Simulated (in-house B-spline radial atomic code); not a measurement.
Binding energies in At VIII (At7+)

NIST's tabulated ground configuration is [Xe] 4f14 5d10; each binding energy is the energy of the ion with one electron taken from that subshell, relaxed, less that of the parent. Computed with an all-electron radial atomic-structure program (B-spline basis): Dirac-Hartree-Fock, average of configuration, Fermi nucleus of rms radius 5.53912 fm. Energies include first-order Breit, QED and recoil terms.

| subshell | X-ray name | binding energy (eV) | -ε (eV) | relaxation (eV) |
| --- | --- | --- | --- | --- |
| 1s | K | 95818.4 | 96472.0 | 94.8 |
| 2s | L1 | 17585.9 | 17715.6 | 55.7 |
| 2p1/2 | L2 | 16875.3 | 17009.5 | 60.9 |
| 2p3/2 | L3 | 14305.3 | 14405.7 | 56.2 |
| 3s | M1 | 4417.3 | 4462.8 | 30.0 |
| 3p1/2 | M2 | 4098.8 | 4144.8 | 31.4 |
| 3p3/2 | M3 | 3513.7 | 3550.8 | 28.8 |
| 3d3/2 | M4 | 3001.1 | 3038.9 | 32.2 |
| 3d5/2 | M5 | 2880 | 2915.1 | 31.3 |
| 4s | N1 | 1142.7 | 1158.0 | 11.7 |
| 4p1/2 | N2 | 1002.7 | 1017.6 | 11.7 |
| 4p3/2 | N3 | 855.4 | 867.3 | 10.3 |
| 4d3/2 | N4 | 628.5 | 639.6 | 10.4 |
| 4d5/2 | N5 | 601.1 | 611.3 | 9.9 |
| 4f5/2 | N6 | 302.9 | 312.9 | 10.2 |
| 4f7/2 | N7 | 296.6 | 306.2 | 10.0 |
| 5s | O1 | 294 | 297.2 | 2.5 |
| 5p1/2 | O2 | 242.2 | 245.0 | 2.2 |
| 5p3/2 | O3 | 212.2 | 214.2 | 1.8 |
| 5d3/2 | O4 | 134.3 | 135.6 | 1.3 |
| 5d5/2 | O5 | 130.2 | 131.3 | 1.2 |

Relaxation = -ε minus the binding energy without Breit, QED and recoil terms.

Emission lines follow as differences of binding energies, with λ = 12398.42 eV·Å / E:

```csv
line,holes,energy (eV),wavelength (Å)
K-L3,1s → 2p3/2,81513.1,0.1521
K-L2,1s → 2p1/2,78943.1,0.15706
K-M3,1s → 3p3/2,92304.7,0.13432
L3-M5,2p3/2 → 3d5/2,11425.3,1.0852
L2-M4,2p1/2 → 3d3/2,13874.2,0.89363
L1-M3,2s → 3p3/2,14072.2,0.88106
L3-M1,2p3/2 → 3s,9888.0,1.2539
L2-N4,2p1/2 → 4d3/2,16246.8,0.76313
M5-N7,3d5/2 → 4f7/2,2583.4,4.7993
M4-N6,3d3/2 → 4f5/2,2698.2,4.5951
```

Q: What screening constant σ does Moseley's law, E = (3/4)·13.6057 eV·(Z - σ)², need for K-L3?

A: σ = -4.38.

Moseley's non-relativistic formula needs a falling, then negative, screening constant for heavy elements, because relativity binds the 1s electron more strongly than the formula allows.

Q: What does it cost to remove both a 4p3/2 and a 4p1/2 electron?

A: 1897.6 eV, which is 39.56 eV more than the two single binding energies together.

Q: What does it cost to remove both a 4f7/2 and a 5d3/2 electron?

A: 454.42 eV, which is 23.51 eV more than the two single binding energies together.

Q: What does it cost to remove both a 1s and a 4f5/2 electron?

A: 96163 eV, which is 41.59 eV more than the two single binding energies together.

Cost: 34 timed runs behind this took 1.8 to 2.9 s of wall time each (median 2 s), on one thread (processor not recorded).
